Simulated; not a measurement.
One change: `C=[N][AlH][NH2]` becomes `C=[N][AlH][SiH3]`.

PBE0-D4/def2-TZVP geometries, multiplicity 1. Each molecule was computed in one conformer, which needn't be the lowest.

```
                                        property  `C=[N][AlH][NH2]`
size of the dipole moment (B3LYP/def2-TZVPP) / D               1.23
             HOMO–LUMO gap (PBE/def2-TZVPP) / eV               3.12
            HOMO–LUMO gap (PBE0/def2-TZVPP) / eV               5.56
           HOMO–LUMO gap (B3LYP/def2-TZVPP) / eV               5.11
  zero-point energy (PBE0-D4/def2-TZVP) / kJ/mol              163.1
         HOMO–LUMO gap (ωB97M-V/def2-TZVPP) / eV              10.04
```

Question: Give the same properties after the change, and the shifts. (Estimate.)

Answer: the program gave:
```json
{"property": "size of the dipole moment (B3LYP/def2-TZVPP) / D", "`C=[N][AlH][SiH3]`": "1.67", "shift": "0.44"}
{"property": "HOMO–LUMO gap (PBE/def2-TZVPP) / eV", "`C=[N][AlH][SiH3]`": "3.47", "shift": "0.35"}
{"property": "HOMO–LUMO gap (PBE0/def2-TZVPP) / eV", "`C=[N][AlH][SiH3]`": "5.67", "shift": "0.11"}
{"property": "HOMO–LUMO gap (B3LYP/def2-TZVPP) / eV", "`C=[N][AlH][SiH3]`": "5.30", "shift": "0.19"}
{"property": "zero-point energy (PBE0-D4/def2-TZVP) / kJ/mol", "`C=[N][AlH][SiH3]`": "160.8", "shift": "-2.3"}
{"property": "HOMO–LUMO gap (ωB97M-V/def2-TZVPP) / eV", "`C=[N][AlH][SiH3]`": "9.62", "shift": "-0.42"}
```

With PBE0 the HOMO falls by 0.50 eV and the LUMO falls by 0.39 eV, so the gap widens by about 0.11 eV. PBE moves the HOMO by -0.58 eV and ωB97M-V by -0.50 eV. The zero-point energy changes by -2.3 kJ/mol with +3 modes. Dipoles are sizes alone; their direction can turn.

B3LYP here is the variant with VWN-RPA as its local correlation; programs differ in this.

Positive LUMOs are unbound, so they and the gaps depend on the basis.

Wall times of runs on species here (9 to 10 atoms): PBE0-D4/def2-TZVPP single point (2 runs), 2.9 s each; B97M-V/def2-TZVPP single point (2 runs), 9 to 10 s each; wB97M-V/def2-TZVPP single point (2 runs), 11 to 12 s each; PBE0-D4/def2-TZVP vibrational analysis (2 runs), 2 to 2.1 min each; PBE0-D4/def2-TZVP relaxation (2 runs), 24 s to 3.9 min each. They ran on 2 threads of Arm Neoverse V1 or Intel Xeon 6975P-C. The hosts were shared, and the program was a development build.
